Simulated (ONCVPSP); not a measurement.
# Pseudopotential generation for La: ONCV, PBE, scalar-relativistic.

```
Element                 : La
Generator               : ONCVPSP 4.0.1
Type                    : optimised norm-conserving Vanderbilt (ONCV)
Functional              : PBE
Relativity              : scalar-relativistic
Frozen core             : [Kr] 4d10 5s2
Valence charge          : 9
Reference configuration : 5p6 5d1 6s1.5 6p0.5
Partial waves           : 6s: rc 3.15 bohr, ncon 4, nbas 7, qcut 2.2 1/bohr, 2 projectors, debl 2.5 Ha; 5p+6p: rc 3.30 bohr, ncon 4, nbas 9, qcut 4.2 1/bohr, 2 projectors; 5d: rc 3.40 bohr, ncon 5, nbas 9, qcut 5.3 1/bohr, 2 projectors, debl 0.3 Ha; f scattering state at 0.04 Ha: rc 2.85 bohr, ncon 3, nbas 7, qcut 4.3 1/bohr, 2 projectors, debl 2 Ha
Local potential         : polynomial inside 2.55 bohr (lpopt 5, dvloc0 2 Ha)
Core correction         : polynomial model core, fcfact 0.65
```

In the f channel the program set the typed energies aside and used -0.180, 1.820 Ha.

All-electron outer shells of the reference configuration (PBE, scalar-relativistic, ld1.x):

```tsv
shell	level (eV)	outermost node (bohr)	outermost maximum (bohr)
5s	-39.49	0.77	1.41
5p	-22.96	0.83	1.58
6s	-3.99	1.86	3.79
5d	-3.54	0.95	2.21
6p	-1.61	2.20	4.93
```

(1) Estimate the cutoffs (Ha) at which the residual kinetic energy of the hardest occupied pseudo-wave falls to 1 and 0.1 mHa per electron.

(2) Does the potential have ghost states?

(3) Tests: 5p6 5d1 6s2 6p0; 5p6 5d1 6s1 6p0; 5p6 5d1 6s0 6p0; 5p6 5d1 6s1.5 6p0. Which has the largest error in its energy relative to the reference configuration, and how large is it?

Results:

(1) 5.9 Ha and 11 Ha. The cutoffs count occupied waves only; projector 2 of the f channel, the hardest unoccupied one, needs 56 Ha at the loose tolerance.

(2) No bound ghost flagged but for a GHOST(-) flag that falls on a real empty level of the atom; GHOST(+) flagged for s at 48.9 eV.

(3) 5p6 5d1 6s0 6p0, with -7.9 meV (all-electron minus pseudo) on +15.68 eV.

Timing: the ONCVPSP run behind this needed 6.4 s (wall time) on one thread (processor not recorded).
